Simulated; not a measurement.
Reaction (formal exchange of groups at the In–F bond): `[F][In]([F])[Cl]` + `CN([SiH3])[SiH3]` → `[F][In]([Cl])[N]([SiH3])[SiH3]` + `CF`

Calculated with an electronic-structure code (gas phase, PBE0-D4/def2-TZVP geometries, no zero-point term in ΔE). CCSD(T)/CBS adds triple-zeta CCSD(T) − MP2 to the extrapolated MP2 energy (def2 sets, frozen cores). This one scheme is used for every species. Functionals use def2-TZVPP. Elements past krypton have def2 core potentials. For In outer-core shells are correlated without core-valence functions, which leaves a few kJ/mol of doubt a bond. One conformer a species, not always the lowest.

`[F][In]([F])[Cl]`:

```xyz
4

F    -0.952    1.606    0.566
In    0.023    0.041    0.021
F     1.922    0.134    0.307
Cl   -0.992   -1.781   -0.893
```

`CN([SiH3])[SiH3]`:

Z-matrix (Å, degrees):
```
C
N 1 1.462
H 1 1.095 2 110.8
H 1 1.095 2 110.8 3 118.5
H 1 1.096 2 112.4 3 -120.7
Si 2 1.725 1 116.8 3 -153.2
Si 2 1.725 1 116.8 3 34.8
H 6 1.492 2 112.4 1 -64.1
H 6 1.483 2 108.6 1 175.1
H 6 1.490 2 109.5 1 54.5
H 7 1.483 2 108.6 1 -175.2
H 7 1.492 2 112.4 1 64.1
H 7 1.490 2 109.5 1 -54.5
```

`[F][In]([Cl])[N]([SiH3])[SiH3]`:

Z-matrix (Å, degrees):
```
In
Cl 1 2.288
N 1 2.009 2 129.9
Si 1 3.247 2 157.6 3 0.1
F 1 1.939 2 116.6 3 -180.0
Si 1 3.245 2 102.2 3 0.0
H 4 1.485 1 93.6 2 -125.8
H 4 1.489 1 139.2 2 -0.4
H 4 1.485 1 93.7 2 125.3
H 6 1.487 1 123.6 2 103.5
H 6 1.488 1 75.4 2 -0.1
H 6 1.487 1 123.6 2 -103.6
```

`CF`:

Cartesian coordinates in Å:
```
C 0.043 0.013 -0.041
F -0.922 -0.284 0.894
H 0.188 1.095 -0.074
H -0.286 -0.346 -1.019
H 0.977 -0.478 0.240
```

CCSD(T)/CBS gives +5.0 kcal/mol.

Task: Another level gave +7.0 kcal/mol. Which?
A. B2PLYP/def2-TZVPP
B. revPBE-D4/def2-TZVPP
C. BHLYP-D4/def2-TZVPP
D. PBE/def2-TZVPP

Result: A. B2PLYP 7.0, BHLYP-D4 5.6, PBE 8.6, revPBE-D4 9.9 kcal/mol.

Largest T1 diagnostic among the species: 0.016.

From PBE to PBE0 (25 % exact exchange), in def2-TZVPP and without D4, ΔE moves by −0.9 kcal/mol. The D4 term adds −0.8 kcal/mol with B3LYP and −0.5 kcal/mol with PBE0; it sums over pairs of atoms, weighted by their polarisabilities, and B3LYP, whose exchange is more repulsive, gets the larger term. In def2-TZVPP, CCSD(T) changes the Hartree–Fock value by −1.8 kcal/mol (the triples alone add −0.2 kcal/mol) and MP2 changes it by −1.7 kcal/mol.

B3LYP here is the variant with VWN-RPA as its local correlation; programs differ in this.

CCSD(T)/CBS has its own doubt, a few kJ/mol and more with outer-core shells, so smaller differences from it don't rank the levels.

Wall times of runs on species here (4 to 13 atoms): revPBE-D4/def2-TZVPP single point (4 runs), 0.55 to 3.5 s each on 2 to 4 threads, plus one NVIDIA H100 GPU for one of the runs; BHLYP-D4/def2-TZVPP single point (4 runs), 0.6 to 3.1 s each on 2 to 4 threads, plus one NVIDIA H100 GPU for one of the runs; CCSD(T)/def2-TZVPP single point (4 runs), 1.5 s to 1.7 min each on 2 to 4 threads, plus one NVIDIA H100 GPU for one of the runs; PBE0-D4/def2-TZVP vibrational analysis (4 runs), 7.5 s to 2.6 min each on 2 to 4 threads, plus one NVIDIA H100 GPU for one of the runs. They ran on AMD EPYC 7R13 or Intel Xeon Platinum 8488C (where recorded). Some hosts and some GPUs were shared, and the program was a development build.
